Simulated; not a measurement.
The protactinium ion Pa70+, 21 electrons, occupied as [Ar] 3d3.

Calculated with a radial shooting solver on a logarithmic mesh with Libxc functionals: non-relativistic Kohn-Sham, LB94 model potential, spin-polarised, spherical densities, point nucleus; open shells are filled with parallel spins first (spin-orbit coupling, left out, can overturn this in heavy ions); relativity is left out, which matters for an element this heavy.

Energy parts (eV):
part                   energy
kinetic             533856.59
electron-nucleus  -1119812.09
Hartree              58444.83
(The LB94 potential has no energy functional, so no total or exchange-correlation energy is given.)

Orbitals (lengths in bohr, moments of r in powers of bohr; <r^-3> diverges for s and p1/2; r(max) is where P^2 peaks; r(90%) holds 90 % of the orbital's charge):
| orbital | occ. | eigenvalue (eV) | r(max) | r(90%) | <r> | <r^-3> |
|---|---|---|---|---|---|---|
| 1s up | 1 | -103874.2 | 0.01103 | 0.0295 | 0.01661 | - |
| 1s down | 1 | -103875.1 | 0.01103 | 0.0295 | 0.01661 | - |
| 2s up | 1 | -22347.40 | 0.05949 | 0.105 | 0.06901 | - |
| 2s down | 1 | -22344.38 | 0.05948 | 0.105 | 0.06896 | - |
| 2p up | 3 | -21839.93 | 0.04603 | 0.0936 | 0.05818 | 27630 |
| 2p down | 3 | -21839.84 | 0.04603 | 0.0935 | 0.05814 | 27650 |
| 3s up | 1 | -8958.832 | 0.1562 | 0.237 | 0.1642 | - |
| 3s down | 1 | -8935.447 | 0.1563 | 0.238 | 0.1644 | - |
| 3p up | 3 | -8744.239 | 0.1457 | 0.228 | 0.1547 | 7059 |
| 3p down | 3 | -8718.968 | 0.1458 | 0.229 | 0.1549 | 7035 |
| 3d up | 3 | -8390.795 | 0.1121 | 0.202 | 0.1326 | 1300 |
| 3d down | 0 | -8366.403 | 0.1119 | 0.202 | 0.1326 | 1304 |

The highest occupied level is 3d up at -8390.8 eV. The density falls to 0.001 e/bohr^3 at r = 0.50 bohr. The spin density at the nucleus is 1.81 e/bohr^3 (1s 3.43, 2s -34.87, 3s 33.25). The electron density at the nucleus is 5.422e+05 e/bohr^3. Summed over all electrons, <r^2> = 0.3239 bohr^2, which gives a Langevin (diamagnetic) susceptibility term of -0.257 x 10^-6 cm^3/mol. For comparison, the ionisation energy in NIST's Atomic Spectra Database is 8590 eV (theoretical). In exact Kohn-Sham theory the highest level is minus the ionisation energy, but local and semilocal functionals leave it too shallow, through self-interaction and a potential that decays too fast; potentials with the right tail come closer. Spin moment in Bohr magnetons: 3.

The run behind this took 0.1 s of wall time on one thread (processor not recorded).
